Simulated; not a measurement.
All-electron atom: the mendelevium ion Md16+ in [Xe] 4f14 5d10 5f5 6s1 6f1 (not the ground configuration).

Calculated with a radial shooting solver on a logarithmic mesh with Libxc functionals: Dirac Kohn-Sham, OLYP, spin-unpolarised, spherical densities, finite nucleus; open shells fill j = l - 1/2 first; Fermi nuclear charge, rms radius 5.89 fm (estimated from 0.836 A^(1/3) + 0.57 fm).

Energy parts (eV):
part                       energy
total                  -972476.35
kinetic                1261124.60
electron-nucleus      -2547348.39
Hartree                 329242.22
exchange-correlation    -15494.77

Orbitals (lengths in bohr, moments of r in powers of bohr; r(90%) holds 90 % of the orbital's charge):
| orbital | occ. | eigenvalue (eV) | <1/r> | <r> | <r^2> | r(90%) |
|---|---|---|---|---|---|---|
| 1s1/2 | 2 | -146087.7 | 146.4 | 0.01182 | 0.0001990 | 0.0221 |
| 2s1/2 | 2 | -28584.88 | 37.89 | 0.04866 | 0.002882 | 0.0777 |
| 2p1/2 | 2 | -27712.29 | 37.98 | 0.03877 | 0.001934 | 0.0666 |
| 2p3/2 | 4 | -21555.68 | 25.42 | 0.05030 | 0.003088 | 0.0819 |
| 3s1/2 | 2 | -7672.657 | 13.61 | 0.1273 | 0.01874 | 0.189 |
| 3p1/2 | 2 | -7262.868 | 13.55 | 0.1188 | 0.01662 | 0.181 |
| 3p3/2 | 4 | -5809.398 | 10.21 | 0.1394 | 0.02263 | 0.209 |
| 3d3/2 | 4 | -5164.975 | 10.11 | 0.1195 | 0.01676 | 0.186 |
| 3d5/2 | 6 | -4887.610 | 9.513 | 0.1254 | 0.01833 | 0.193 |
| 4s1/2 | 2 | -2297.159 | 5.848 | 0.2743 | 0.08511 | 0.393 |
| 4p1/2 | 2 | -2105.052 | 5.747 | 0.2709 | 0.08372 | 0.393 |
| 4p3/2 | 4 | -1707.377 | 4.601 | 0.3098 | 0.1091 | 0.447 |
| 4d3/2 | 4 | -1404.367 | 4.432 | 0.3030 | 0.1057 | 0.448 |
| 4d5/2 | 6 | -1333.987 | 4.220 | 0.3140 | 0.1133 | 0.463 |
| 4f5/2 | 6 | -934.7509 | 3.988 | 0.2957 | 0.1015 | 0.453 |
| 4f7/2 | 8 | -914.9942 | 3.909 | 0.3009 | 0.1049 | 0.461 |
| 5s1/2 | 2 | -776.2192 | 2.687 | 0.5513 | 0.3397 | 0.775 |
| 5p1/2 | 2 | -695.3157 | 2.583 | 0.5652 | 0.3584 | 0.801 |
| 5p3/2 | 4 | -587.6784 | 2.157 | 0.6398 | 0.4583 | 0.903 |
| 5d3/2 | 4 | -466.9443 | 1.972 | 0.6828 | 0.5258 | 0.978 |
| 5d5/2 | 6 | -450.0085 | 1.894 | 0.7046 | 0.5595 | 1.01 |
| 6s1/2 | 1 | -340.2888 | 1.335 | 1.048 | 1.216 | 1.45 |
| 5f5/2 | 5 | -307.9290 | 1.590 | 0.8079 | 0.7445 | 1.19 |
| 5f7/2 | 0 | -304.3292 | 1.565 | 0.8187 | 0.7640 | 1.20 |
| 6f5/2 | 1 | -171.6558 | 0.8142 | 1.636 | 3.006 | 2.31 |
| 6f7/2 | 0 | -170.4853 | 0.8066 | 1.650 | 3.056 | 2.33 |

The highest occupied level is 6f5/2 at -171.66 eV. The configuration is held as typed, so some empty levels lie below it. The density falls to 0.001 e/bohr^3 at r = 2.72 bohr. Summed over all electrons, <r^2> = 20.32 bohr^2, which gives a Langevin (diamagnetic) susceptibility term of -16.1 x 10^-6 cm^3/mol. The electron density at the nucleus is 1.329e+07 e/bohr^3.

The run behind this took 0.18 s of wall time on one thread (processor not recorded).
